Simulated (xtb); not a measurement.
B(F)(Cl)(OEt) (C2H5BClFO), SMILES CCOB(F)Cl. All values are semi-empirical tight-binding results from xtb (GFN2-xTB unless named), good for trends rather than for accurate numbers. Coordinates come from a GFN2-xTB optimisation. This is a generated structure with no PubChem entry under its InChIKey; it may be hypothetical. The values are those of a single conformer.

Optimised geometry:

```xyz
11

B      0.3049    -0.4021     0.7057
F      0.7858    -1.3412     1.5104
Cl     1.2541     1.0476     0.5159
O     -0.8561    -0.6340     0.1302
C     -1.5332     0.2185    -0.7875
C     -1.1399    -0.1145    -2.2194
H     -2.5993     0.0387    -0.6259
H     -1.2975     1.2638    -0.5618
H     -1.3383    -1.1624    -2.4279
H     -1.7139     0.5005    -2.9062
H     -0.0808     0.0794    -2.3705
```
Charge 0, spin multiplicity 1.

```
Quantity                                               Value
---------------------------------------------  -------------
orbital gap                                          6.25 eV
dipole moment                                         3.20 D
zero-point energy                              48.2 kcal/mol
G − E(el) at 298.15 K (modified RRHO)          28.1 kcal/mol
static polarisability (D4 model)                  59.0 bohr³
solvation energy, GFN2-xTB/ALPB(water)         -2.8 kcal/mol
solvation energy, GFN2-xTB/ALPB(acetonitrile)  -5.3 kcal/mol
```

**Question.** Give the atomic charges and the Wiberg bond orders between heavy atoms. (Estimate from the structure and the level; the computed values follow.)

**Answer.** charges (e) B1 0.57, F2 -0.27, Cl3 -0.27, O4 -0.30, C5 0.07, C6 -0.12, H7 0.07, H8 0.05, H9 0.06, H10 0.06, H11 0.06. Bond orders B1–F2 1.03, B1–Cl3 1.00, B1–O4 1.29, O4–C5 0.93, C5–C6 1.01.
